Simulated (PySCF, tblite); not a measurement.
Isomers of C3H5NO2Si. Computed with GFN2-xTB (tblite): harmonic, unscaled wavenumbers at the GFN2-xTB geometry, gas phase. Against measured fundamentals such values can be off by several per cent, at times by over 20. Modes of hydrogen on silicon can be 10 to 20 % off. One conformer each.

Electronic energies: PBE0/pcSseg-1 single points on the GFN2-xTB geometries (PySCF, gas phase).

```json
{"SMILES": "C=N[Si@]1(O)C=CO1", "electronic energy, lowest = 0 (kcal/mol)": "0.0"}
{"SMILES": "N#CCC(=O)O[SiH3]", "electronic energy, lowest = 0 (kcal/mol)": "4.0"}
{"SMILES": "O[SiH2]c1ccon1", "electronic energy, lowest = 0 (kcal/mol)": "24.7"}
```

Question: How do GFN2-xTB zero-point energies change the relative energies?

Answer: 
| SMILES | ZPE (kcal/mol) | of it from modes above 1550 cm⁻¹ | electronic (kcal/mol) | with ZPE, lowest = 0 (kcal/mol) | lowest mode (cm⁻¹) | rings |
| --- | --- | --- | --- | --- | --- | --- |
| C=N[Si@]1(O)C=CO1 | 49.2 | 27.4 | 0.0 | 0.0 | 58 | 1 |
| N#CCC(=O)O[SiH3] | 45.8 | 24.5 | 4.0 | 0.7 | 26 | 0 |
| O[SiH2]c1ccon1 | 47.9 | 20.8 | 24.7 | 23.5 | 39 | 1 |

The zero-point energies span 3.4 kcal/mol, from `N#CCC(=O)O[SiH3]` to `C=N[Si@]1(O)C=CO1`. The order is unchanged.

Question: And how do the electronic energies of GFN2-xTB itself compare?

Answer: `C=N[Si@]1(O)C=CO1` 22.2; `N#CCC(=O)O[SiH3]` 0.0; `O[SiH2]c1ccon1` 16.7 kcal/mol, lowest = 0. Against the energies above, taken from the same isomer `C=N[Si@]1(O)C=CO1`, the largest difference is 30.2 kcal/mol.

Question: What do entropy and thermal enthalpy add at 298.15 K and 1 bar (rigid rotor, harmonic oscillator, one conformer each)?

Answer: 
| SMILES | point group | symmetry number | S (cal/(mol K)) | H − H(0) (kcal/mol) | ZPE + H − H(0) − TS (kcal/mol) |
| --- | --- | --- | --- | --- | --- |
| C=N[Si@]1(O)C=CO1 | C1 | 1 | 90.0 | 5.93 | 28.3 |
| N#CCC(=O)O[SiH3] | C1 | 1 | 94.5 | 6.08 | 23.7 |
| O[SiH2]c1ccon1 | Cs | 1 | 87.3 | 5.40 | 27.3 |

Wall-clock times with 12 atoms in the input: PBE0/pcSseg-1 NMR shielding in PySCF (3 runs), 24 to 39 s each. They ran on one thread of Arm Neoverse N1 or Intel Xeon Platinum 8259CL. The times give a sense of scale. The hosts were shared with other jobs, which can slow a run.
